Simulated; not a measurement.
The numbers below are computed, except where a source is named.
Species: V9+. Configuration: [Ne] 3p2 4s2 (not the ground configuration).

Code: a radial shooting solver on a logarithmic mesh with Libxc functionals. Model: non-relativistic Kohn-Sham, PBE, spin-polarised, spherical densities, point nucleus; open shells are filled with parallel spins first.

Energy parts (hartree):
total: -903.64784
kinetic: 903.16429
electron-nucleus: -2023.48332
Hartree: 254.54261
exchange-correlation: -37.87143

Orbitals (lengths in bohr, moments of r in powers of bohr; <r^-3> diverges for s and p1/2; r(max) is where P^2 peaks):
orbital  occ.  eigenvalue (hartree)   r(max)  <r^-3>
1s up       1             -204.8906  0.04410       -
1s down     1             -204.8466  0.04409       -
2s up       1             -30.58186   0.2570       -
2s down     1             -30.53237   0.2571       -
2p up       3             -27.23503   0.2078   307.9
2p down     3             -27.17250   0.2080   307.9
3s up       0              -9.64327   0.7583       -
3s down     0              -9.35514   0.7570       -
3p up       2              -8.65027   0.7514   57.24
3p down     0              -8.36953   0.7498   56.98
3d up       0              -7.16634   0.6599   7.031
3d down     0              -6.91722   0.6494   7.160
4s up       1              -4.42602    1.632       -
4s down     1              -4.40746    1.642       -

The highest occupied level is 4s down at -119.93 eV. The configuration is held as typed, so some empty levels lie below it. Spin moment in Bohr magnetons: 2. Summed over all electrons, <r^2> = 8.531 bohr^2, which gives a Langevin (diamagnetic) susceptibility term of -6.76 x 10^-6 cm^3/mol.

Run time: the calculation behind this took 0.15 s on one thread (processor not recorded).
